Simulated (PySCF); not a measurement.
Q: What does the GFN2-xTB structure of InChI=1S/C5H4OS/c6-3-5-1-2-7-4-5/h1-4H look like in three dimensions?

A: 
Z-matrix in Å and degrees, rows numbered from 1:
```
O 
C   1  1.2056
C   2  1.4566  1  125.63
C   3  1.4246  2  124.43  1  -179.99
C   4  1.3523  3  112.54  2  -179.99
S   5  1.7258  4  112.08  3     0.01
C   3  1.3727  2  123.86  1     0.03
H   2  1.1083  1  121.07  3  -179.97
H   4  1.0750  3  123.40  2     0.04
H   5  1.0716  4  128.58  3  -179.97
H   7  1.0721  3  126.73  2    -0.05
```

Of the pairs four or more bonds apart, O1···H11 is among the closest relative to their van der Waals radii: 2.82 Å, 104 % of the sum of Bondi's values. The 5-membered ring C3–C4–C5–S6–C7 has internal angles of 91.2° to 112.5° (sum 540°, against 540° for a flat polygon); it is planar, 0.00 Å rms from its mean plane, widest ring torsion 0°. S6 (thiophene-type sulfur) is bent (angle 91.2°). The 7 heavy atoms lie in one plane (0.000 Å rms).

The geometry is computed with GFN2-xTB (gas phase).

Point group: Cs (tolerance 0.08 Å). No GFN2-xTB frequencies stand behind this structure, so it isn't proved a minimum. The numbers are those of one conformer (O1–C2–C3–C4 180°).

The PBE0/pcSseg-1 NMR shielding run behind this (11 atoms in its input) took 12 s (wall time) on one thread (processor not recorded).
